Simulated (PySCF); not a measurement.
Level of theory: M06-2X/def2-TZVP // B3LYP-D3(BJ)/def2-SVP (PySCF).

```python
import json, numpy as np
from pyscf import gto, dft
from fastk import lowrank_exchange
atoms = """
C     -2.155517    -0.813406     0.243519
C     -1.418152     0.027673    -0.799965
C      0.019477     0.443196    -0.414032
Si     0.030871     1.570364     1.137841
C      0.936010    -0.788386    -0.327414
C      2.410750    -0.481262    -0.226851
F      2.836088     0.293911    -1.241505
F      2.712513     0.167599     0.919602
F      3.144413    -1.606836    -0.246379
H     -2.260854    -0.276363     1.200583
H     -1.635435    -1.761760     0.452916
H     -3.169321    -1.066562    -0.103069
H     -2.003179     0.938858    -1.007237
H     -1.379059    -0.530306    -1.753533
H      0.404272     1.076613    -1.232457
H      0.046975     0.761915     2.391251
H      1.198132     2.492788     1.131421
H     -1.219108     2.387939     1.115898
H      0.812696    -1.412664    -1.228495
H      0.688431    -1.423311     0.537092
"""
def scf(charge, spin, dm0=None):
    mol = gto.M(atom=atoms, basis='def2-tzvp', ecp={}, charge=charge, spin=spin, verbose=4, max_memory=5040)
    mf = dft.KS(mol, xc='m062x').density_fit(auxbasis="def2-universal-jkfit")
    mf.grids.level = 4
    mf.conv_tol = 1e-8
    mf.max_cycle = 60
    mf.kernel(dm0)
    if not mf.converged:
        mf = mf.newton().run(mf.mo_coeff, mf.mo_occ).undo_soscf()
    return mf
mf = scf(0, 0)
lowrank_exchange(mf)  # same exchange matrices as the stock routine, built faster for response steps
e, occ = np.ravel(mf.mo_energy), np.ravel(mf.mo_occ)
ev = 27.211386245988
occupied, empty = np.sort(e[occ > 0]) * ev, np.sort(e[occ == 0]) * ev
print("highest occupied levels (eV):", np.round(occupied[-6:], 3))
print("lowest empty levels (eV):", np.round(empty[:6], 3))
res = dict(converged=bool(mf.converged), energy=mf.e_tot, dispersion=float(mf.get_dispersion()) if mf.do_disp() else 0.0, nlc=bool(mf.do_nlc()), nao=mf.mol.nao, cycles=mf.cycles,
           occupied=occupied[-8:].tolist(), empty=empty[:8].tolist(), dipole=mf.dip_moment().tolist(), s2=float(mf.spin_square()[0]),
           mulliken=mf.mulliken_pop(verbose=3)[1].tolist(), meta_lowdin=mf.mulliken_meta(verbose=3)[1].tolist())
mf.grids = dft.gen_grid.Grids(mf.mol).set(level=2).build()  # coarser grid for the response steps
for singlet, n in ((True, 6), (False, 3)):
    td = mf.TDA(); td.singlet = singlet; td.nstates = n; td.conv_tol = 1e-4; td.kernel(); td.analyze(verbose=3)
    res["singlets" if singlet else "triplets"] = dict(e=(td.e * ev).tolist(), converged=np.ravel(td.converged).tolist(), f=td.oscillator_strength().tolist() if singlet else None)
dm = mf.make_rdm1()
res["vertical"] = []
for charge, spin in [(1, 1)]:
    ion = scf(charge, spin, np.array([dm / 2, dm / 2]) if dm.ndim == 2 else dm.sum(0))
    res["vertical"].append(dict(charge=charge, spin=spin, energy=ion.e_tot, converged=bool(ion.converged), s2=float(ion.spin_square()[0]), homo=float(np.ravel(ion.mo_energy)[np.ravel(ion.mo_occ) > 0].max() * ev)))
json.dump(res, open("result.json", "w"))
```

Output (fastk is a local helper that only speeds up exchange builds; the second block of atomic charges is the meta-Löwdin one):

```
nuclear repulsion = 596.431361052871
number of shells = 145
number of NR pGTOs = 519
number of NR cGTOs = 351
basis = def2-tzvp
ecp = {}

******** <class 'pyscf.df.df_jk.DFRKS'> ********
method = DFRKS
initial guess = minao
damping factor = 0
level_shift factor = 0
DIIS = <class 'pyscf.scf.diis.CDIIS'>
diis_start_cycle = 1
diis_space = 8
diis_damp = 0
SCF conv_tol = 1e-08
SCF conv_tol_grad = None
SCF max_cycles = 60
direct_scf = False
XC library pyscf.dft.libxc version 7.1.2
    S. Lehtola, C. Steigemann, M. J. T. Oliveira, and M. A. L. Marques,  SoftwareX 7, 1–5 (2018)
XC functionals = m062x
    Y. Zhao and D. G. Truhlar,  Theor. Chem. Acc. 120, 215 (2008)
    Y. Zhao and D. G. Truhlar,  Theor. Chem. Acc. 120, 215 (2008)
radial grids:
    Treutler-Ahlrichs [JCP 102, 346 (1995); DOI:10.1063/1.469408] (M4) radial grids

becke partition: Becke, JCP 88, 2547 (1988); DOI:10.1063/1.454033
grids dens level: 4
symmetrized grids: False
small_rho_cutoff = 0
Initial guess from minao.
tot grids = 431256
******** <class 'pyscf.df.df.DF'> ********
auxbasis = def2-universal-jkfit
init E= -787.197815859665
  HOMO = -0.316319337210054  LUMO = 0.00907350999315824  gap/eV = 8.85439
cycle= 1 E= -786.033842416226  delta_E= 1.16  |g|= 0.912  |ddm|= 3.31
  HOMO = -0.349209246255064  LUMO = 0.0437947023914618  gap/eV = 10.69418
cycle= 2 E= -786.008431052419  delta_E= 0.0254  |g|= 1.09  |ddm|= 1.02
  HOMO = -0.355174189886509  LUMO = 0.0459818560313432  gap/eV = 10.91601
cycle= 3 E= -786.186239407756  delta_E= -0.178  |g|= 0.0556  |ddm|= 0.494
  HOMO = -0.355671662993105  LUMO = 0.0471263754803299  gap/eV = 10.96069
cycle= 4 E= -786.186739476015  delta_E= -0.0005  |g|= 0.0312  |ddm|= 0.06
  HOMO = -0.354134795166723  LUMO = 0.04785889602327  gap/eV = 10.93881
cycle= 5 E= -786.186923233176  delta_E= -0.000184  |g|= 0.00648  |ddm|= 0.0259
  HOMO = -0.354964407088327  LUMO = 0.0476627440060521  gap/eV = 10.95604
cycle= 6 E= -786.186933354757  delta_E= -1.01e-05  |g|= 0.00176  |ddm|= 0.00688
  HOMO = -0.35472101677242  LUMO = 0.0477293125815776  gap/eV = 10.95123
cycle= 7 E= -786.186934113358  delta_E= -7.59e-07  |g|= 0.00059  |ddm|= 0.00199
  HOMO = -0.354812159407066  LUMO = 0.0477136806704462  gap/eV = 10.95329
cycle= 8 E= -786.186934197336  delta_E= -8.4e-08  |g|= 0.000162  |ddm|= 0.000572
  HOMO = -0.35479429969524  LUMO = 0.0477176560217392  gap/eV = 10.95291
cycle= 9 E= -786.186934203842  delta_E= -6.51e-09  |g|= 4.25e-05  |ddm|= 0.000177
  HOMO = -0.354799393655258  LUMO = 0.0477166571143476  gap/eV = 10.95302
Extra cycle  E= -786.186934204  delta_E= -1.58e-10  |g|= 3.85e-05  |ddm|= 7.5e-05
converged SCF energy = -786.186934204
highest occupied levels (eV): [-11.914 -11.316 -11.005 -10.763 -10.604  -9.655]
lowest empty levels (eV): [1.298 1.666 2.014 2.132 2.344 2.692]
Dipole moment(X, Y, Z, Debye): -2.45714, -0.58294, -0.68910
 ** Mulliken atomic charges  **
charge of    0C =     -0.44381
charge of    1C =     -0.29751
charge of    2C =     -0.29077
charge of    3Si =      0.18813
charge of    4C =     -0.40584
charge of    5C =      0.54778
charge of    6F =     -0.18352
charge of    7F =     -0.18503
charge of    8F =     -0.17942
charge of    9H =      0.15140
charge of   10H =      0.14586
charge of   11H =      0.15241
charge of   12H =      0.16473
charge of   13H =      0.15063
charge of   14H =      0.17923
charge of   15H =     -0.01582
charge of   16H =     -0.01332
charge of   17H =     -0.02527
charge of   18H =      0.17339
charge of   19H =      0.18675
 ** Mulliken atomic charges  **
charge of    0C =     -0.32850
charge of    1C =     -0.17608
charge of    2C =     -0.29963
charge of    3Si =      0.48222
charge of    4C =     -0.22957
charge of    5C =      0.81076
charge of    6F =     -0.28900
charge of    7F =     -0.29096
charge of    8F =     -0.28683
charge of    9H =      0.10669
charge of   10H =      0.10331
charge of   11H =      0.11572
charge of   12H =      0.10584
charge of   13H =      0.09715
charge of   14H =      0.11687
charge of   15H =     -0.09733
charge of   16H =     -0.08628
charge of   17H =     -0.10243
charge of   18H =      0.12363
charge of   19H =      0.12443
tot grids = 161872

******** <class 'pyscf.tdscf.rks.TDA'> for <class 'pyscf.df.df_jk.DFRKS'> ********
nstates = 6 singlet
deg_eia_thresh = 1.000e-03
wfnsym = None
conv_tol = 0.0001
eigh lindep = 1e-12
eigh level_shift = 0
eigh max_cycle = 100

Excitation energies (eV)
[8.23239351 8.51771952 8.64533825 8.85670455 9.01483285 9.23741659]

** Singlet excitation energies and oscillator strengths **
Excited State   1:      8.23239 eV    150.61 nm  f=0.0345
Excited State   2:      8.51772 eV    145.56 nm  f=0.0330
Excited State   3:      8.64534 eV    143.41 nm  f=0.0170
Excited State   4:      8.85670 eV    139.99 nm  f=0.0233
Excited State   5:      9.01483 eV    137.53 nm  f=0.0176
Excited State   6:      9.23742 eV    134.22 nm  f=0.4042

******** <class 'pyscf.tdscf.rks.TDA'> for <class 'pyscf.df.df_jk.DFRKS'> ********
nstates = 3 triplet
deg_eia_thresh = 1.000e-03
wfnsym = None
conv_tol = 0.0001
eigh lindep = 1e-12
eigh level_shift = 0
eigh max_cycle = 100

Excitation energies (eV)
[7.66315896 8.21933852 8.29622888]

** Triplet excitation energies and oscillator strengths **
Excited State   1:      7.66316 eV    161.79 nm  f=0.0000
Excited State   2:      8.21934 eV    150.84 nm  f=0.0000
Excited State   3:      8.29623 eV    149.45 nm  f=0.0000

nuclear repulsion = 596.431361052871
number of shells = 145
number of NR pGTOs = 519
number of NR cGTOs = 351
basis = def2-tzvp
ecp = {}

******** <class 'pyscf.df.df_jk.DFUKS'> ********
method = DFUKS
initial guess = minao
damping factor = 0
level_shift factor = 0
DIIS = <class 'pyscf.scf.diis.CDIIS'>
diis_start_cycle = 1
diis_space = 8
diis_damp = 0
SCF conv_tol = 1e-08
SCF conv_tol_grad = None
SCF max_cycles = 60
direct_scf = False
number electrons alpha = 41  beta = 40
XC library pyscf.dft.libxc version 7.1.2
    S. Lehtola, C. Steigemann, M. J. T. Oliveira, and M. A. L. Marques,  SoftwareX 7, 1–5 (2018)
XC functionals = m062x
    Y. Zhao and D. G. Truhlar,  Theor. Chem. Acc. 120, 215 (2008)
    Y. Zhao and D. G. Truhlar,  Theor. Chem. Acc. 120, 215 (2008)
radial grids:
    Treutler-Ahlrichs [JCP 102, 346 (1995); DOI:10.1063/1.469408] (M4) radial grids

becke partition: Becke, JCP 88, 2547 (1988); DOI:10.1063/1.454033
grids dens level: 4
symmetrized grids: False
small_rho_cutoff = 0
tot grids = 431256
******** <class 'pyscf.df.df.DF'> ********
auxbasis = def2-universal-jkfit
init E= -786.186934204
  alpha nocc = 41  HOMO = -0.354794160448883  LUMO = 0.047717602018326
  beta  nocc = 40  HOMO = -0.389676890759434  LUMO = -0.354794160448883

WARN: HOMO -0.354794160448883 >= LUMO -0.354794160448883

cycle= 1 E= -785.751142447818  delta_E= 0.436  |g|= 0.265  |ddm|= 0.466
  alpha nocc = 41  HOMO = -0.624510125417268  LUMO = -0.16665259302061
  beta  nocc = 40  HOMO = -0.619406500146062  LUMO = -0.515279912727941
  HOMO = -0.619406500146  LUMO = -0.515279912728  gap/eV = 2.83343
cycle= 2 E= -785.749776249086  delta_E= 0.00137  |g|= 0.301  |ddm|= 0.656
  alpha nocc = 41  HOMO = -0.594090967149913  LUMO = -0.130738056818703
  beta  nocc = 40  HOMO = -0.588223579779631  LUMO = -0.438974142805648
  HOMO = -0.58822357978  LUMO = -0.438974142806  gap/eV = 4.06128
cycle= 3 E= -785.796935177577  delta_E= -0.0472  |g|= 0.0313  |ddm|= 0.248
  alpha nocc = 41  HOMO = -0.588087221799683  LUMO = -0.12540515413111
  beta  nocc = 40  HOMO = -0.582320845912892  LUMO = -0.428348117585479
  HOMO = -0.582320845913  LUMO = -0.428348117585  gap/eV = 4.18981
cycle= 4 E= -785.797385545862  delta_E= -0.00045  |g|= 0.0141  |ddm|= 0.0378
  alpha nocc = 41  HOMO = -0.587624832993969  LUMO = -0.124555065505638
  beta  nocc = 40  HOMO = -0.581766258830397  LUMO = -0.426575912352945
  HOMO = -0.58176625883  LUMO = -0.426575912353  gap/eV = 4.22294
cycle= 5 E= -785.797513517565  delta_E= -0.000128  |g|= 0.00549  |ddm|= 0.0149
  alpha nocc = 41  HOMO = -0.588043488423537  LUMO = -0.124798967600392
  beta  nocc = 40  HOMO = -0.582251672196825  LUMO = -0.426380686361526
  HOMO = -0.582251672197  LUMO = -0.426380686362  gap/eV = 4.24147
cycle= 6 E= -785.797543389712  delta_E= -2.99e-05  |g|= 0.00225  |ddm|= 0.00842
  alpha nocc = 41  HOMO = -0.588224416486606  LUMO = -0.12492158140985
  beta  nocc = 40  HOMO = -0.582430265404897  LUMO = -0.426391089476134
  HOMO = -0.582430265405  LUMO = -0.426391089476  gap/eV = 4.24604
cycle= 7 E= -785.797552453772  delta_E= -9.06e-06  |g|= 0.00107  |ddm|= 0.00453
  alpha nocc = 41  HOMO = -0.588401559624867  LUMO = -0.12500328495294
  beta  nocc = 40  HOMO = -0.58257968395128  LUMO = -0.426403218062887
  HOMO = -0.582579683951  LUMO = -0.426403218063  gap/eV = 4.24978
cycle= 8 E= -785.797555271383  delta_E= -2.82e-06  |g|= 0.000568  |ddm|= 0.00267
  alpha nocc = 41  HOMO = -0.588479400568186  LUMO = -0.125028860239894
  beta  nocc = 40  HOMO = -0.582634303571307  LUMO = -0.426406898551718
  HOMO = -0.582634303571  LUMO = -0.426406898552  gap/eV = 4.25116
cycle= 9 E= -785.797556206649  delta_E= -9.35e-07  |g|= 0.000282  |ddm|= 0.00149
  alpha nocc = 41  HOMO = -0.588520047322201  LUMO = -0.125031010378556
  beta  nocc = 40  HOMO = -0.582643110364211  LUMO = -0.42641286572826
  HOMO = -0.582643110364  LUMO = -0.426412865728  gap/eV = 4.25124
cycle= 10 E= -785.79755667551  delta_E= -4.69e-07  |g|= 0.000167  |ddm|= 0.00112
  alpha nocc = 41  HOMO = -0.588554910288306  LUMO = -0.125032522623478
  beta  nocc = 40  HOMO = -0.582652883225666  LUMO = -0.426420060007004
  HOMO = -0.582652883226  LUMO = -0.426420060007  gap/eV = 4.25131
cycle= 11 E= -785.797556893139  delta_E= -2.18e-07  |g|= 0.000106  |ddm|= 0.000814
  alpha nocc = 41  HOMO = -0.588570740554958  LUMO = -0.125024771784341
  beta  nocc = 40  HOMO = -0.582649849784039  LUMO = -0.426411663849301
  HOMO = -0.582649849784  LUMO = -0.426411663849  gap/eV = 4.25146
cycle= 12 E= -785.797556995801  delta_E= -1.03e-07  |g|= 6.12e-05  |ddm|= 0.000598
  alpha nocc = 41  HOMO = -0.588581111035564  LUMO = -0.125023723357543
  beta  nocc = 40  HOMO = -0.582649130920398  LUMO = -0.426414695555927
  HOMO = -0.58264913092  LUMO = -0.426414695556  gap/eV = 4.25136
cycle= 13 E= -785.797557034742  delta_E= -3.89e-08  |g|= 4.16e-05  |ddm|= 0.000372
  alpha nocc = 41  HOMO = -0.588588516214003  LUMO = -0.12502200039774
  beta  nocc = 40  HOMO = -0.582648507261395  LUMO = -0.426412048843879
  HOMO = -0.582648507261  LUMO = -0.426412048844  gap/eV = 4.25141
cycle= 14 E= -785.797557050935  delta_E= -1.62e-08  |g|= 2.59e-05  |ddm|= 0.000296
  alpha nocc = 41  HOMO = -0.588589038427073  LUMO = -0.125020132999502
  beta  nocc = 40  HOMO = -0.582646399359317  LUMO = -0.426410870369864
  HOMO = -0.582646399359  LUMO = -0.42641087037  gap/eV = 4.25139
cycle= 15 E= -785.797557054963  delta_E= -4.03e-09  |g|= 1.4e-05  |ddm|= 0.000135
  alpha nocc = 41  HOMO = -0.588589693319873  LUMO = -0.125020524594907
  beta  nocc = 40  HOMO = -0.582647028019908  LUMO = -0.426411075765699
  HOMO = -0.58264702802  LUMO = -0.426411075766  gap/eV = 4.25140
Extra cycle  E= -785.797557055586  delta_E= -6.23e-10  |g|= 1.39e-05  |ddm|= 3.35e-05
converged SCF energy = -785.797557055586  <S^2> = 0.75290628  2S+1 = 2.0029042
```

Cost: about 60 core-minutes (a rough figure).
